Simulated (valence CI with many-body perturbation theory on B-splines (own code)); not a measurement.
**Forbidden lines of Og113+**

Calculated by valence CI with perturbative core correlation (CI+MBPT): three valence electrons over a frozen Dirac-Fock core [He], radial functions for each j: 11 s, 11 p, 10 d, 8 f, 5 g, 2 h, with the one-electron correlation potential Σ1, the two-electron term Σ2, the three-electron term Σ3, Breit, model QED; selected CI, second order for the rest, scaled by the run's own slope (own B-spline code, finite nucleus).

The last digits are not significant, and no measured levels were compared; by estimate large intervals hold to a few tenths of a per cent, small ones and those within an open d or f shell to about a per cent. The start configuration was taken from a lighter ion of the sequence.

Lines 1 to 50 of 119 in falling wavelength, among levels below 468370 × 10³ cm⁻¹, chosen from the decays that carry over 1 % of a level's rate. Wavelengths and rates use the calculated energies. Electric multipoles are in the length gauge, E1 and E2 with the static RPA response of the core. S is in atomic units (e²a₀⁴ for E2 and M2, e²a₀⁶ for E3), for M1 in squared Bohr magnetons. Weak lines are less certain than strong ones. Lines between different terms over intervals too small for the method are left out, as are lines whose strength nearly cancels.

Levels are named by their leading jj configuration (3d3/2^4 stands for four electrons in 3d with j = 3/2), which in mixed levels can hold well under half, so a name can repeat and another be missing. Letters in brackets count levels of one name in rising energy.

| λ vac (Å) | Upper | Lower | Type | A (s⁻¹) | S (a.u.) |
| --- | --- | --- | --- | --- | --- |
| 0.9594 | (2s 2p1/2 5g9/2) J=7/2 | (2s 2p1/2 3d5/2) J=3/2 | E2 | 1.98e+13 | 1.15e-04 |
| 0.9588 | (2s 2p1/2 5g9/2) J=9/2 [b] | (2s 2p1/2 3d5/2) J=5/2 [b] | E2 | 1.89e+13 | 1.37e-04 |
| 0.9588 | (2p1/2^2 5g9/2) J=9/2 | (2p1/2^2 3d5/2) J=5/2 | E2 | 2.37e+13 | 1.72e-04 |
| 0.9579 | (2s 2p1/2 5g9/2) J=9/2 [a] | (2s 2p1/2 3d5/2) J=5/2 [a] | E2 | 2.17e+13 | 1.56e-04 |
| 0.9576 | (2s^2 5g9/2) J=9/2 | (2s^2 3d5/2) J=5/2 | E2 | 2.37e+13 | 1.71e-04 |
| 0.9574 | (2s 2p1/2 5g9/2) J=11/2 | (2s 2p1/2 3d5/2) J=7/2 | E2 | 2.37e+13 | 2.04e-04 |
| 0.9021 | (2s 2p1/2 5g7/2) J=5/2 | (2s 2p1/2 3d3/2) J=1/2 | E2 | 1.50e+13 | 4.81e-05 |
| 0.9015 | (2s 2p1/2 5g7/2) J=7/2 [b] | (2s 2p1/2 3d3/2) J=3/2 [b] | E2 | 1.61e+13 | 6.87e-05 |
| 0.9013 | (2p1/2^2 5g7/2) J=7/2 | (2p1/2^2 3d3/2) J=3/2 | E2 | 2.26e+13 | 9.58e-05 |
| 0.9007 | (2s 2p1/2 5g7/2) J=7/2 [a] | (2s 2p1/2 3d3/2) J=3/2 [a] | E2 | 2.11e+13 | 8.94e-05 |
| 0.9002 | (2s 2p1/2 5g7/2) J=9/2 | (2s 2p1/2 3d3/2) J=5/2 | E2 | 2.25e+13 | 1.19e-04 |
| 0.9002 | (2s^2 5g7/2) J=7/2 | (2s^2 3d3/2) J=3/2 | E2 | 2.15e+13 | 9.10e-05 |
| 0.8689 | (2p1/2^2 4f5/2) J=5/2 | (2p1/2^2 3p1/2) J=1/2 | E2 | 3.66e+13 | 9.72e-05 |
| 0.8674 | (2s^2 4f5/2) J=5/2 | (2s^2 3p1/2) J=1/2 | E2 | 3.16e+13 | 8.31e-05 |
| 0.8669 | (2s 2p1/2 4f5/2) J=5/2 [a] | (2s 2p1/2 3p1/2) J=1/2 [a] | E2 | 3.10e+13 | 8.14e-05 |
| 0.8661 | (2s 2p1/2 4f5/2) J=7/2 | (2s 2p1/2 3p1/2) J=3/2 | E2 | 3.72e+13 | 1.29e-04 |
| 0.8092 | (2s 2p1/2 2p3/2) J=3/2 [a] | (2s 2p1/2^2) J=1/2 | M1 | 1.53e+13 | 1.20e+00 |
| 0.8078 | (2s 2p1/2 2p3/2) J=5/2 | (2s 2p1/2^2) J=1/2 | E2 | 8.25e+11 | 1.52e-06 |
| 0.7975 | (2s^2 2p3/2) J=3/2 | (2s^2 2p1/2) J=1/2 | M1 | 1.28e+13 | 9.63e-01 |
| 0.7975 | (2s^2 2p3/2) J=3/2 | (2s^2 2p1/2) J=1/2 | E2 | 1.04e+12 | 1.20e-06 |
| 0.7958 | (2s 2p3/2^2) J=5/2 | (2s 2p1/2 2p3/2) J=5/2 | M1 | 1.25e+13 | 1.40e+00 |
| 0.7955 | (2s 2p3/2 3p3/2) J=7/2 | (2s 2p1/2 3p3/2) J=5/2 | M1 | 1.34e+13 | 2.01e+00 |
| 0.7945 | (2s 2p3/2^2) J=5/2 | (2s 2p1/2 2p3/2) J=3/2 [a] | M1 | 9.85e+12 | 1.10e+00 |
| 0.7874 | (2s 2p1/2 2p3/2) J=5/2 | (2s^2 2p1/2) J=1/2 | M2 | 2.46e+11 | 4.00e-07 |
| 0.7768 | (2s^2 6g7/2) J=7/2 | (2s^2 3d3/2) J=3/2 | E2 | 1.62e+13 | 3.27e-05 |
| 0.5861 | (2s 2p1/2 3p1/2) J=1/2 [a] | (2s 2p1/2 2p3/2) J=3/2 [a] | E2 | 2.64e+13 | 3.27e-06 |
| 0.5849 | (2s^2 3p1/2) J=1/2 | (2s^2 2p3/2) J=3/2 | E2 | 3.04e+13 | 3.72e-06 |
| 0.5849 | (2s^2 3p1/2) J=1/2 | (2s^2 2p3/2) J=3/2 | M1 | 8.30e+12 | 1.23e-01 |
| 0.4847 | (2s 2p1/2 3p3/2) J=3/2 [a] | (2s 2p1/2 2p3/2) J=3/2 [b] | E2 | 6.47e+12 | 6.18e-07 |
| 0.4842 | (2s 2p1/2 3p3/2) J=5/2 | (2s 2p1/2 2p3/2) J=3/2 [b] | E2 | 6.65e+12 | 9.47e-07 |
| 0.4840 | (2s 2p1/2 3p3/2) J=3/2 [b] | (2s 2p1/2 2p3/2) J=1/2 | E2 | 9.66e+12 | 9.16e-07 |
| 0.4835 | (2p1/2^2 3p3/2) J=3/2 | (2p1/2^2 2p3/2) J=3/2 | E2 | 2.56e+13 | 2.42e-06 |
| 0.4809 | (2s 2p1/2 3p3/2) J=5/2 | (2s 2p1/2 2p3/2) J=5/2 | E2 | 1.47e+13 | 2.02e-06 |
| 0.4809 | (2s 2p1/2 3p3/2) J=3/2 [a] | (2s 2p1/2 2p3/2) J=3/2 [a] | E2 | 1.84e+13 | 1.69e-06 |
| 0.4808 | (2s 2p3/2 3p3/2) J=7/2 | (2s 2p3/2^2) J=5/2 | E2 | 1.89e+13 | 3.47e-06 |
| 0.4806 | (2s 2p1/2 3p3/2) J=3/2 [b] | (2s 2p1/2 2p3/2) J=5/2 | E2 | 1.36e+13 | 1.25e-06 |
| 0.4806 | (2s^2 3p3/2) J=3/2 | (2s^2 2p3/2) J=3/2 | E2 | 2.63e+13 | 2.40e-06 |
| 0.4804 | (2s 2p3/2 3p3/2) J=1/2 [b] | (2s 2p3/2^2) J=3/2 | E2 | 3.32e+13 | 1.52e-06 |
| 0.4794 | (2s 2p3/2 3p3/2) J=1/2 [a] | (2s 2p3/2^2) J=5/2 | E2 | 3.07e+13 | 1.39e-06 |
| 0.3538 | (2s 2p1/2 4p3/2) J=3/2 [a] | (2s 2p1/2 2p3/2) J=3/2 [a] | E2 | 7.18e+12 | 1.42e-07 |
| 0.3538 | (2s 2p1/2 4p3/2) J=5/2 | (2s 2p1/2 2p3/2) J=5/2 | E2 | 5.79e+12 | 1.72e-07 |
| 0.3535 | (2s^2 4p3/2) J=3/2 | (2s^2 2p3/2) J=3/2 | E2 | 1.02e+13 | 2.01e-07 |
| 0.3512 | (2p1/2^2 4f5/2) J=5/2 | (2p1/2^2 2p3/2) J=3/2 | E2 | 2.81e+13 | 8.06e-07 |
| 0.3500 | (2s 2p1/2 4f7/2) J=7/2 [a] | (2s 2p1/2 2p3/2) J=3/2 [b] | E2 | 3.09e+13 | 1.16e-06 |
| 0.3497 | (2s 2p1/2 4f7/2) J=5/2 | (2s 2p1/2 2p3/2) J=1/2 | E2 | 7.61e+13 | 2.13e-06 |
| 0.3496 | (2s 2p1/2 4f7/2) J=7/2 [b] | (2s 2p1/2 2p3/2) J=3/2 [b] | E2 | 6.42e+13 | 2.40e-06 |
| 0.3496 | (2p1/2^2 4f7/2) J=7/2 | (2p1/2^2 2p3/2) J=3/2 | E2 | 1.14e+14 | 4.24e-06 |
| 0.3493 | (2s^2 4f5/2) J=5/2 | (2s^2 2p3/2) J=3/2 | E2 | 2.85e+13 | 7.94e-07 |
| 0.3480 | (2s 2p1/2 4f7/2) J=7/2 [a] | (2s 2p1/2 2p3/2) J=3/2 [a] | E2 | 8.39e+13 | 3.06e-06 |
| 0.3480 | (2s 2p1/2 4f7/2) J=9/2 | (2s 2p1/2 2p3/2) J=5/2 | E2 | 1.15e+14 | 5.24e-06 |

Run time: the calculation behind this took 2 min (wall time) on one thread of Arm Neoverse V1. The host was shared with other jobs, which can slow a run.
